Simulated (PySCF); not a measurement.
Does the answer move with the share of exact exchange?

Compound: 3-bromothiophene, C₄H₃BrS.
SMILES: `Brc1ccsc1`

PySCF, pcSseg-2 basis, density fitting, gas phase, PBE0-D3(BJ)/def2-SVP geometry. One functional is left out:

```json
{"functional": "B97-D", "exact exchange (%)": "0", "HOMO energy (eV)": "-5.82", "LUMO energy (eV)": "-1.60", "dipole moment (D)": "1.292"}
{"functional": "BLYP", "exact exchange (%)": "0", "HOMO energy (eV)": "-5.69", "LUMO energy (eV)": "-1.53", "dipole moment (D)": "1.276"}
{"functional": "BP86", "exact exchange (%)": "0", "HOMO energy (eV)": "-5.97", "LUMO energy (eV)": "-1.77", "dipole moment (D)": "1.293"}
{"functional": "LDA", "exact exchange (%)": "0", "HOMO energy (eV)": "-6.06", "LUMO energy (eV)": "-1.89", "dipole moment (D)": "1.304"}
{"functional": "OPBE", "exact exchange (%)": "0", "HOMO energy (eV)": "-5.89", "LUMO energy (eV)": "-1.61", "dipole moment (D)": "1.241"}
{"functional": "PBE", "exact exchange (%)": "0", "HOMO energy (eV)": "-5.88", "LUMO energy (eV)": "-1.68", "dipole moment (D)": "1.266"}
{"functional": "B97-2", "exact exchange (%)": "21", "HOMO energy (eV)": "-6.69", "LUMO energy (eV)": "-0.88", "dipole moment (D)": "1.304"}
{"functional": "PBE0", "exact exchange (%)": "25", "HOMO energy (eV)": "-6.93", "LUMO energy (eV)": "-0.84", "dipole moment (D)": "1.311"}
{"functional": "mPW1PW91", "exact exchange (%)": "25", "HOMO energy (eV)": "-6.94", "LUMO energy (eV)": "-0.85", "dipole moment (D)": "1.312"}
{"functional": "BHandHLYP", "exact exchange (%)": "50", "HOMO energy (eV)": "-7.80", "LUMO energy (eV)": "0.14", "dipole moment (D)": "1.340"}
```

Predict the row of B3LYP (20 % exact exchange) by straight lines through the other rows, and check it.

```
         property   line  computed  computed − line  B97-2 (21 %), for comparison
 HOMO energy (eV)  -6.68     -6.70            -0.02                         -6.69
 LUMO energy (eV)  -0.97     -1.03            -0.06                         -0.88
dipole moment (D)  1.304     1.312           +0.008                         1.304
```

Which of these properties follows the share of exact exchange most closely, and which least?

Most closely the HOMO energy, least the dipole moment; the correlations over the tabulated rows are HOMO energy -0.989, LUMO energy 0.987, dipole moment 0.786. The HOMO energy moves by -0.392 eV for every 10 %. Functionals with the same share still differ in their other parts: at 0 % BLYP and LDA differ by 0.37 eV in it.

Time and hardware: 11 timed runs behind this (inputs of 9 atoms) took 28 to 60 s of wall time each (median 41 s), on one thread (processor not recorded). Of these: B3LYP/pcSseg-2 NMR shielding, 28 s; B97-2/pcSseg-2 NMR shielding, 34 s; LDA/pcSseg-2 NMR shielding, 39 s; BP86/pcSseg-2 NMR shielding, 42 s; BLYP/pcSseg-2 NMR shielding, 43 s; mPW1PW91/pcSseg-2 NMR shielding, 60 s. Each time covers all that its run computed.
